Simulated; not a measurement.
Values are calculated unless marked as measured or tabulated.
The calcium ion Ca2+, configuration [Ar].

Code: a radial shooting solver on a logarithmic mesh with Libxc functionals. Model: scalar-relativistic Kohn-Sham, SCAN, spin-unpolarised, spherical densities, finite nucleus; meta-GGA in the generalised Kohn-Sham scheme; Fermi nuclear charge, rms radius 3.4776 fm.

Energy parts (hartree):
part                       energy
total                  -679.96075
kinetic                 684.63964
electron-nucleus      -1604.58044
Hartree                 275.95837
exchange-correlation    -35.97833

Orbitals (lengths in bohr, moments of r in powers of bohr):
orbital  occ.  eigenvalue (hartree)     <r^2>
1s          2             -146.3703  0.007950
2s          2             -16.04104    0.1561
2p          6             -13.02918    0.1324
3s          2              -2.34818     1.533
3p          6              -1.60904     1.850

The highest occupied level is 3p at -43.784 eV. For comparison, the ionisation energy in NIST's Atomic Spectra Database is 50.913 eV (measured). In exact Kohn-Sham theory the highest level is minus the ionisation energy, but local and semilocal functionals leave it too shallow, through self-interaction and a potential that decays too fast; potentials with the right tail come closer. The electron density at the nucleus is 6181 e/bohr^3 (large components only).

Empty levels of this run are not shown, since the potential may be unsettled where no density lies.

Timing: the run behind this took 0.12 s on one thread of Intel Xeon Platinum 8259CL. The host was shared with other jobs, which can slow a run.
